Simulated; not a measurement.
Pr4+, configuration [Xe] 4f1 (the NIST ground configuration).

All-electron calculation, Dirac Kohn-Sham, HCTH/407, spin-unpolarised, spherical densities, finite nucleus; open shells fill j = l - 1/2 first; Fermi nuclear charge, rms radius 4.8919 fm. Program: a radial shooting solver on a logarithmic mesh with Libxc functionals.

Energy parts (Ry):
part                       energy
total                 -18489.6550
kinetic                19884.3021
electron-nucleus      -44907.8500
Hartree                 6975.1671
exchange-correlation    -441.2741

Orbitals (lengths in bohr, moments of r in powers of bohr):
| orbital | occ. | eigenvalue (Ry) | <r> | <r^2> | <r^4> | small-component weight |
|---|---|---|---|---|---|---|
| 1s1/2 | 2 | -3073.280 | 0.02410 | 0.0007903 | 1.648e-06 | 4.77e-02 |
| 2s1/2 | 2 | -498.0369 | 0.1026 | 0.01248 | 0.0002692 | 1.04e-02 |
| 2p1/2 | 2 | -471.1256 | 0.08605 | 0.009130 | 0.0001687 | 1.04e-02 |
| 2p3/2 | 4 | -435.6923 | 0.09235 | 0.01039 | 0.0002120 | 9.80e-03 |
| 3s1/2 | 2 | -110.7127 | 0.2719 | 0.08462 | 0.01085 | 3.21e-03 |
| 3p1/2 | 2 | -99.23807 | 0.2616 | 0.07952 | 0.01004 | 3.15e-03 |
| 3p3/2 | 4 | -92.20785 | 0.2738 | 0.08694 | 0.01193 | 2.97e-03 |
| 3d3/2 | 4 | -72.14596 | 0.2449 | 0.07076 | 0.009017 | 2.86e-03 |
| 3d5/2 | 6 | -70.62784 | 0.2488 | 0.07286 | 0.009514 | 2.80e-03 |
| 4s1/2 | 2 | -25.09817 | 0.6190 | 0.4323 | 0.2710 | 1.01e-03 |
| 4p1/2 | 2 | -20.77786 | 0.6353 | 0.4589 | 0.3138 | 9.40e-04 |
| 4p3/2 | 4 | -19.23732 | 0.6623 | 0.4984 | 0.3700 | 8.81e-04 |
| 4d3/2 | 4 | -12.10935 | 0.7089 | 0.5818 | 0.5452 | 7.38e-04 |
| 4d5/2 | 6 | -11.83374 | 0.7183 | 0.5971 | 0.5741 | 7.22e-04 |
| 4f5/2 | 1 | -3.67227 | 0.9177 | 1.047 | 2.412 | 4.28e-04 |
| 4f7/2 | 0 | -3.63822 | 0.9243 | 1.062 | 2.483 | 4.23e-04 |
| 5s1/2 | 2 | -5.98847 | 1.424 | 2.266 | 7.345 | 2.44e-04 |
| 5p1/2 | 2 | -4.72352 | 1.557 | 2.724 | 10.84 | 2.05e-04 |
| 5p3/2 | 4 | -4.46342 | 1.622 | 2.953 | 12.72 | 1.91e-04 |

The highest occupied level is 4f5/2 at -49.964 eV. Summed over all electrons, <r^2> = 34.00 bohr^2, which gives a Langevin (diamagnetic) susceptibility term of -26.9 x 10^-6 cm^3/mol. For comparison, the ionisation energy in NIST's Atomic Spectra Database is 57.53 eV (semi-empirical). In exact Kohn-Sham theory the highest level is minus the ionisation energy, but local and semilocal functionals leave it too shallow, through self-interaction and a potential that decays too fast; potentials with the right tail come closer. The density falls to 0.001 e/bohr^3 at r = 3.26 bohr. The electron density at the nucleus is 4.164e+05 e/bohr^3.

Beside tabulated values, note that spin-unpolarised runs miss the spin-polarisation part of the exchange energy of open shells.

Timing: the calculation behind this took 0.22 s of wall time on one thread (processor not recorded).
